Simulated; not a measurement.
Values are calculated unless marked as measured or tabulated.
Species: Ac76+. Configuration: [Ne] 3s2 3p1 (the NIST ground configuration). Level of theory: scalar-relativistic Kohn-Sham, exchange-only LDA, spin-polarised, spherical densities, point nucleus; open shells are filled with parallel spins first (spin-orbit coupling, left out, can overturn this in heavy ions) (a radial shooting solver on a logarithmic mesh with Libxc functionals).

Normalised radial functions P(r) = r R(r), r in bohr:

r	2p up
0.0005648	0.0141
0.0006267	0.0167
0.0007009	0.0200
0.0007777	0.0236
0.000863	0.0279
0.0009653	0.0335
0.001071	0.0396
0.001188	0.0468
0.001329	0.0560
0.001475	0.0662
0.001637	0.0782
0.001831	0.0936
0.002031	0.1106
0.002272	0.1323
0.002521	0.1561
0.002797	0.1841
0.003129	0.2197
0.003472	0.2587
0.003852	0.3043
0.004309	0.3619
0.004781	0.4246
0.005305	0.4973
0.005934	0.5884
0.006584	0.6862
0.007306	0.7983
0.008171	0.9367
0.009067	1.0828
0.01006	1.2471
0.01125	1.4452
0.01249	1.6490
0.01385	1.8715
0.0155	2.1304
0.0172	2.3859
0.01923	2.6726
0.02134	2.9434
0.02368	3.2109
0.02649	3.4845
0.02939	3.7134
0.03261	3.9056
0.03648	4.0564
0.04047	4.1310
0.04491	4.1312
0.05023	4.0393
0.05574	3.8647
0.06185	3.6066
0.06917	3.2459
0.07676	2.8508
0.08517	2.4196
0.09526	1.9435
0.1057	1.5177
0.1173	1.1309
0.1312	0.7770
0.1456	0.5162
0.1628	0.3091
0.1807	0.1781
0.2005	0.0947
0.2242	0.0434
0.2488	0.0190
0.2761	0.0074
0.3088	0.0024
0.3426	0.0007
0.3802	0.0002
0.4252	0.0000
0.4718	0.0000

2p up: eigenvalue -23527 eV, 0 radial nodes, <r> = 0.0548 bohr, 90 % of the charge inside 0.0893 bohr.

The calculation behind this took 0.13 s (wall time) on one thread (processor not recorded).
